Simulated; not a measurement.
# CH5AlSiZn: where a starting geometry ends

The starting geometry of this gas-phase singlet was optimised with GFN2-xTB.

```csv
atom,x (Å),y (Å),z (Å)
C,-0.5091,1.4790,1.0685
Al,-0.8499,-0.1644,-0.2132
Si,1.0185,1.9660,0.1918
Zn,0.0683,1.7517,-2.0370
H,0.5676,-0.4910,-0.9901
H,-0.4034,1.2691,2.1328
H,-1.3556,2.1582,0.9254
H,-1.3627,-1.3770,0.6192
H,-1.9386,0.4898,-1.2171
```

Where would you expect an optimisation with PBE0-D3(BJ)/def2-SVP to take it?

A new bond forms, giving a structure with H5 bridging Si3 and Al2, given below by its coordinates. Distances that change by over a tenth: Al2–H5 (1.65 → 1.98 Å). Contacts that close: Si3–H5 (2.76 → 1.67 Å).

The energy falls by 0.81 eV over 13 steps:

```json
{"step": "1", "E − E(last) (eV)": "0.812"}
{"step": "2", "E − E(last) (eV)": "0.492"}
{"step": "4", "E − E(last) (eV)": "0.341"}
{"step": "5", "E − E(last) (eV)": "0.179"}
{"step": "6", "E − E(last) (eV)": "0.126"}
{"step": "8", "E − E(last) (eV)": "0.005"}
{"step": "9", "E − E(last) (eV)": "0.001"}
{"step": "10", "E − E(last) (eV)": "0.000"}
{"step": "12", "E − E(last) (eV)": "0.000"}
{"step": "13", "E − E(last) (eV)": "0.000"}
```

Final geometry (Å):

```json
{"atom": "C", "x (Å)": "-0.6091", "y (Å)": "1.4994", "z (Å)": "1.0063"}
{"atom": "Al", "x (Å)": "-1.1639", "y (Å)": "-0.0604", "z (Å)": "-0.0232"}
{"atom": "Si", "x (Å)": "1.0419", "y (Å)": "1.5639", "z (Å)": "0.0164"}
{"atom": "Zn", "x (Å)": "-0.2179", "y (Å)": "1.6918", "z (Å)": "-2.1124"}
{"atom": "H", "x (Å)": "0.7472", "y (Å)": "0.0129", "z (Å)": "-0.5181"}
{"atom": "H", "x (Å)": "-0.3687", "y (Å)": "1.1404", "z (Å)": "2.0266"}
{"atom": "H", "x (Å)": "-1.1511", "y (Å)": "2.4507", "z (Å)": "1.0864"}
{"atom": "H", "x (Å)": "-1.2375", "y (Å)": "-1.5650", "z (Å)": "0.4775"}
{"atom": "H", "x (Å)": "-1.8058", "y (Å)": "0.3476", "z (Å)": "-1.4792"}
```

Frequencies at the end are all real (lowest 105 cm⁻¹). Run with an electronic-structure code, 50 s on 2 threads of Intel(R) Xeon(R) Platinum 8259CL CPU @ 2.50GHz (Skylake/Cascade Lake), with other jobs on the host.
